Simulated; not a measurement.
Molecular dynamics of CH4OSSi

Input:

```yaml
crystal:
  periodic: [false, false, false]
  atoms:
    - { symbol: O, position_ang: [0.527155, 2.430392, -0.282318] }
    - { symbol: C, position_ang: [0.09041, 1.368152, -0.683322] }
    - { symbol: Si, position_ang: [0.136065, -0.1958, 0.474955] }
    - { symbol: S, position_ang: [-0.735974, -1.809159, -0.674315] }
    - { symbol: H, position_ang: [-0.347179, 1.273759, -1.730343] }
    - { symbol: H, position_ang: [1.567864, -0.452779, 0.858426] }
    - { symbol: H, position_ang: [-0.640503, 0.123212, 1.723296] }
    - { symbol: H, position_ang: [-0.597838, -2.737777, 0.313632] }
basis:
  gaussian: { orbitals: def2-SVP }
hamiltonian:
  xc: pbe
  dispersion: d4
md:
  timestep: 0.25
  n_steps: 150
  ensemble: nvt_langevin
  temperature: 400.0
  initial_velocities: maxwell_boltzmann
  seed: 27729
  friction: 0.05
scf:
  lower_state_search: "off"
```

Launched with:

```bash
$ dft run input.yaml --threads 1 --pin off --max-ram 2048MiB --backend cpu --events-out ev --progress --plain --runs-dir out
```

It starts from a relaxed structure.

Output, in part (one step line in 3, the closing report, with atoms numbered from 0):

```
md step     0: t =     0.00 fs  T =   350.0 K  F+E_penalty+E_count = -21841.58791076 eV  E_kin = 0.361928 eV  (18 SCF iters)
md step     3: t =     0.75 fs  T =   310.2 K  F+E_penalty+E_count = -21841.56787613 eV  E_kin = 0.320770 eV  (22 SCF iters)
md step     6: t =     1.50 fs  T =   312.4 K  F+E_penalty+E_count = -21841.52203872 eV  E_kin = 0.323042 eV  (22 SCF iters)
md step     9: t =     2.25 fs  T =   335.3 K  F+E_penalty+E_count = -21841.46450069 eV  E_kin = 0.346678 eV  (22 SCF iters)
md step    12: t =     3.00 fs  T =   227.4 K  F+E_penalty+E_count = -21841.41456545 eV  E_kin = 0.235161 eV  (22 SCF iters)
md step    15: t =     3.75 fs  T =   199.7 K  F+E_penalty+E_count = -21841.40041819 eV  E_kin = 0.206500 eV  (14 SCF iters)
md step    18: t =     4.50 fs  T =   205.8 K  F+E_penalty+E_count = -21841.40089476 eV  E_kin = 0.212798 eV  (13 SCF iters)
md step    21: t =     5.25 fs  T =   135.4 K  F+E_penalty+E_count = -21841.41449602 eV  E_kin = 0.140011 eV  (13 SCF iters)
md step    24: t =     6.00 fs  T =   197.1 K  F+E_penalty+E_count = -21841.44824319 eV  E_kin = 0.203785 eV  (22 SCF iters)
md step    27: t =     6.75 fs  T =   219.2 K  F+E_penalty+E_count = -21841.48396435 eV  E_kin = 0.226670 eV  (22 SCF iters)
md step    30: t =     7.50 fs  T =   241.6 K  F+E_penalty+E_count = -21841.51871823 eV  E_kin = 0.249789 eV  (22 SCF iters)
md step    33: t =     8.25 fs  T =   243.6 K  F+E_penalty+E_count = -21841.53540638 eV  E_kin = 0.251880 eV  (22 SCF iters)
md step    36: t =     9.00 fs  T =   220.8 K  F+E_penalty+E_count = -21841.52775700 eV  E_kin = 0.228340 eV  (21 SCF iters)
md step    39: t =     9.75 fs  T =   268.7 K  F+E_penalty+E_count = -21841.50193552 eV  E_kin = 0.277859 eV  (21 SCF iters)
md step    42: t =    10.50 fs  T =   279.7 K  F+E_penalty+E_count = -21841.46522546 eV  E_kin = 0.289183 eV  (21 SCF iters)
md step    45: t =    11.25 fs  T =   293.7 K  F+E_penalty+E_count = -21841.42778069 eV  E_kin = 0.303681 eV  (21 SCF iters)
md step    48: t =    12.00 fs  T =   301.1 K  F+E_penalty+E_count = -21841.40037083 eV  E_kin = 0.311350 eV  (22 SCF iters)
md step    51: t =    12.75 fs  T =   388.8 K  F+E_penalty+E_count = -21841.39374638 eV  E_kin = 0.402067 eV  (22 SCF iters)
md step    54: t =    13.50 fs  T =   424.1 K  F+E_penalty+E_count = -21841.39317031 eV  E_kin = 0.438584 eV  (22 SCF iters)
md step    57: t =    14.25 fs  T =   426.0 K  F+E_penalty+E_count = -21841.39112263 eV  E_kin = 0.440471 eV  (22 SCF iters)
md step    60: t =    15.00 fs  T =   314.5 K  F+E_penalty+E_count = -21841.38727606 eV  E_kin = 0.325252 eV  (22 SCF iters)
md step    63: t =    15.75 fs  T =   306.8 K  F+E_penalty+E_count = -21841.38260261 eV  E_kin = 0.317219 eV  (22 SCF iters)
md step    66: t =    16.50 fs  T =   332.4 K  F+E_penalty+E_count = -21841.37595562 eV  E_kin = 0.343745 eV  (22 SCF iters)
md step    69: t =    17.25 fs  T =   336.7 K  F+E_penalty+E_count = -21841.35984323 eV  E_kin = 0.348225 eV  (22 SCF iters)
md step    72: t =    18.00 fs  T =   359.5 K  F+E_penalty+E_count = -21841.34830119 eV  E_kin = 0.371795 eV  (22 SCF iters)
md step    75: t =    18.75 fs  T =   344.3 K  F+E_penalty+E_count = -21841.34203508 eV  E_kin = 0.356005 eV  (22 SCF iters)
md step    78: t =    19.50 fs  T =   305.3 K  F+E_penalty+E_count = -21841.34740026 eV  E_kin = 0.315755 eV  (22 SCF iters)
md step    81: t =    20.25 fs  T =   349.7 K  F+E_penalty+E_count = -21841.36763521 eV  E_kin = 0.361595 eV  (22 SCF iters)
md step    84: t =    21.00 fs  T =   384.4 K  F+E_penalty+E_count = -21841.37821233 eV  E_kin = 0.397502 eV  (22 SCF iters)
md step    87: t =    21.75 fs  T =   363.7 K  F+E_penalty+E_count = -21841.39267632 eV  E_kin = 0.376089 eV  (22 SCF iters)
md step    90: t =    22.50 fs  T =   323.2 K  F+E_penalty+E_count = -21841.40341326 eV  E_kin = 0.334261 eV  (22 SCF iters)
md step    93: t =    23.25 fs  T =   372.9 K  F+E_penalty+E_count = -21841.41137004 eV  E_kin = 0.385597 eV  (22 SCF iters)
md step    96: t =    24.00 fs  T =   373.8 K  F+E_penalty+E_count = -21841.41840604 eV  E_kin = 0.386560 eV  (22 SCF iters)
md step    99: t =    24.75 fs  T =   411.9 K  F+E_penalty+E_count = -21841.40674964 eV  E_kin = 0.425943 eV  (22 SCF iters)
md step   102: t =    25.50 fs  T =   348.4 K  F+E_penalty+E_count = -21841.37564312 eV  E_kin = 0.360279 eV  (22 SCF iters)
md step   105: t =    26.25 fs  T =   343.3 K  F+E_penalty+E_count = -21841.34463886 eV  E_kin = 0.355041 eV  (22 SCF iters)
md step   108: t =    27.00 fs  T =   321.4 K  F+E_penalty+E_count = -21841.31549362 eV  E_kin = 0.332352 eV  (22 SCF iters)
md step   111: t =    27.75 fs  T =   322.4 K  F+E_penalty+E_count = -21841.29390100 eV  E_kin = 0.333353 eV  (22 SCF iters)
md step   114: t =    28.50 fs  T =   412.7 K  F+E_penalty+E_count = -21841.28024005 eV  E_kin = 0.426738 eV  (22 SCF iters)
md step   117: t =    29.25 fs  T =   369.3 K  F+E_penalty+E_count = -21841.27666545 eV  E_kin = 0.381868 eV  (22 SCF iters)
md step   120: t =    30.00 fs  T =   391.3 K  F+E_penalty+E_count = -21841.27495664 eV  E_kin = 0.404670 eV  (22 SCF iters)
md step   123: t =    30.75 fs  T =   337.6 K  F+E_penalty+E_count = -21841.27761239 eV  E_kin = 0.349090 eV  (22 SCF iters)
md step   126: t =    31.50 fs  T =   392.5 K  F+E_penalty+E_count = -21841.29422779 eV  E_kin = 0.405879 eV  (22 SCF iters)
md step   129: t =    32.25 fs  T =   455.3 K  F+E_penalty+E_count = -21841.31123141 eV  E_kin = 0.470815 eV  (22 SCF iters)
md step   132: t =    33.00 fs  T =   448.9 K  F+E_penalty+E_count = -21841.31740585 eV  E_kin = 0.464183 eV  (22 SCF iters)
md step   135: t =    33.75 fs  T =   481.9 K  F+E_penalty+E_count = -21841.31771011 eV  E_kin = 0.498365 eV  (22 SCF iters)
md step   138: t =    34.50 fs  T =   520.0 K  F+E_penalty+E_count = -21841.32003688 eV  E_kin = 0.537714 eV  (22 SCF iters)
md step   141: t =    35.25 fs  T =   523.1 K  F+E_penalty+E_count = -21841.34585071 eV  E_kin = 0.540950 eV  (22 SCF iters)
md step   144: t =    36.00 fs  T =   561.7 K  F+E_penalty+E_count = -21841.37335686 eV  E_kin = 0.580795 eV  (22 SCF iters)
md step   147: t =    36.75 fs  T =   568.4 K  F+E_penalty+E_count = -21841.39002514 eV  E_kin = 0.587817 eV  (22 SCF iters)
md step   150: t =    37.50 fs  T =   485.4 K  F+E_penalty+E_count = -21841.38346288 eV  E_kin = 0.501896 eV  (22 SCF iters)
Total energy: -21841.38349100 eV, -802.6560386727 hartree
Atom 0 at     0.531341     2.469646    -0.335958 Å, force    -0.723031    -1.881262    -0.523972 eV/Å
Atom 1 at     0.081965     1.354023    -0.642810 Å, force     0.725708     1.183002     1.075272 eV/Å
Atom 2 at    -0.047970    -0.198668     0.559821 Å, force     0.610307     0.118660    -1.613411 eV/Å
Atom 3 at    -0.706929    -1.908359    -0.665255 Å, force     0.409804     0.589540     0.230261 eV/Å
Atom 4 at    -0.370168     1.117031    -1.634324 Å, force    -0.148519     0.344839    -0.745970 eV/Å
Atom 5 at     1.241082    -0.346372     1.251950 Å, force     0.446724    -0.204224     0.363577 eV/Å
Atom 6 at    -1.118791     0.142781     1.445179 Å, force    -1.006809     0.210364     1.056363 eV/Å
Atom 7 at    -1.368724    -2.301674     0.441388 Å, force    -0.314184    -0.360920     0.157880 eV/Å
Dipole moment:    -0.193232    -0.351518     0.168100 e Å
```

The run went to its last step. A run of 0.037 ps of so small a system gives no equilibrium averages.

The same pairs are bonded in the first frame and the last. Pairs count as bonded within 1.25 times the sum of covalent radii (0.12 Å more for H–H).

Last frame:

```xyz
8
Properties=species:S:1:pos:R:3
O 0.531 2.470 -0.336
C 0.082 1.354 -0.643
Si -0.048 -0.199 0.560
S -0.707 -1.908 -0.665
H -0.370 1.117 -1.634
H 1.241 -0.346 1.252
H -1.119 0.143 1.445
H -1.369 -2.302 0.441
```

Run time: 3.9 min on 1 thread of Intel(R) Xeon(R) Processor @ 2.70GHz (shared host), peak memory 0.11 GiB.
